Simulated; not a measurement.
Which is lower?

The two ends of one reaction step of CH$_{10}$FNSi, singlet (PBE0-D4/def2-TZVP).

A:

```
atom    x (Å)    y (Å)    z (Å)
 Si1  -1.7831  -0.1431  -1.1769
  C2   0.8163   0.1312   2.2503
  H3  -1.4942  -0.1393  -2.6275
  H4  -1.2977  -1.3520  -0.4761
  H5  -3.2658  -0.1047  -1.0184
  H6   1.2390   0.8174  -1.7971
  F7  -1.3043   1.2131  -0.4570
  H8   0.6106  -0.9033   1.9742
  N9   0.9936  -0.0738  -1.3835
 H10   1.8640   0.3637   2.0544
 H11   0.6179   0.2641   3.3134
 H12   0.1736   0.7960   1.6739
 H13   1.4827  -0.7975  -1.8955
 H14   1.3474  -0.0721  -0.4343
```

B:

Si1  (-1.367, -0.694, 0.376)
C2  (-1.089, 0.400, 1.856)
H3  (-0.232, -1.645, 0.184)
H4  (-2.603, -1.516, 0.508)
H5  (-1.486, 0.098, -0.880)
H6  (1.646, 0.942, -0.571)
F7  (1.591, 1.518, 0.207)
H8  (2.600, -0.363, -2.088)
N9  (1.667, -0.066, -1.830)
H10  (-0.178, 0.983, 1.706)
H11  (-0.985, -0.196, 2.766)
H12  (-1.928, 1.086, 1.991)
H13  (1.133, -0.891, -1.578)
H14  (1.231, 0.344, -2.647)
(Å)

Basis: def2-TZVPP; cores frozen in the correlated methods. B3LYP uses VWN-RPA correlation.

Question: Which structure is lower at CCSD(T), and by how much? (An estimate is asked for; the value comes from the calculation.)

Answer: Computed: A, by 0.915 eV (electronic energy, against the other). By their contacts, A is a complex of SiH₃F ([F][SiH3]) + CH₄ + NH₃ and B is a complex of CH₆Si ([CH3][SiH3]) + NH₃ + HF.

All methods give the same order:

```json
{"method": "SPW92", "E(B) − E(A) (eV)": "0.560"}
{"method": "PBE-D4", "E(B) − E(A) (eV)": "0.709"}
{"method": "BLYP-D4", "E(B) − E(A) (eV)": "0.873"}
{"method": "r2SCAN-D4", "E(B) − E(A) (eV)": "0.877"}
{"method": "B97M-V", "E(B) − E(A) (eV)": "0.975"}
{"method": "PBE0-D4", "E(B) − E(A) (eV)": "0.761"}
{"method": "B3LYP-D4", "E(B) − E(A) (eV)": "0.901"}
{"method": "r2SCAN0-D4", "E(B) − E(A) (eV)": "0.881"}
{"method": "BHLYP-D4", "E(B) − E(A) (eV)": "0.990"}
{"method": "CAM-B3LYP-D4", "E(B) − E(A) (eV)": "0.914"}
{"method": "wB97X-V", "E(B) − E(A) (eV)": "0.898"}
{"method": "wB97M-V", "E(B) − E(A) (eV)": "0.917"}
{"method": "B2PLYP", "E(B) − E(A) (eV)": "0.929"}
{"method": "PBE-QIDH", "E(B) − E(A) (eV)": "0.844"}
{"method": "RPA on PBE", "E(B) − E(A) (eV)": "0.956"}
{"method": "HF", "E(B) − E(A) (eV)": "1.189"}
{"method": "MP2", "E(B) − E(A) (eV)": "0.908"}
{"method": "CCSD", "E(B) − E(A) (eV)": "0.953"}
{"method": "CCSD(T)", "E(B) − E(A) (eV)": "0.915"}
```

The T1 diagnostic stays at or below 0.010.

Labels in which every atom is bracketed show which atoms are joined, not bond orders.

For scale, one of the runs: CCSD(T)/def2-TZVPP, 275 basis functions, launched by `dft run in.yaml --threads 8 --pin off --events-out ev --progress --plain --max-ram 19148MiB`. Hardware: 8 CPU threads of an Intel Xeon Platinum 8375C, shared host. Wall time 65 s; peak host memory 7.6 GiB.
